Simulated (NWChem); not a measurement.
|  | SMILES | formula | geometry optimised at |
|---|---|---|---|
| A | CC(Cl)Cl | C2H4Cl2 | PBE0/def2-SVP |
| B | [SiH3]Cl | SiH3Cl | PBE0/def2-SVP |
| C | CN(C)C=O | C3H7NO | B3LYP/6-31G* (spherical d) |
| D | O=S(=O)=O | SO3 | PBE0/def2-SVP |

**Question.** Rank by dipole moment, lowest first, as NWChem gives it at B3LYP/6-31+G*. Flexible species stand in one conformer each, which need not be the lowest.

**Answer.** D (0.00 D), B (1.70 D), A (2.22 D), C (4.23 D)
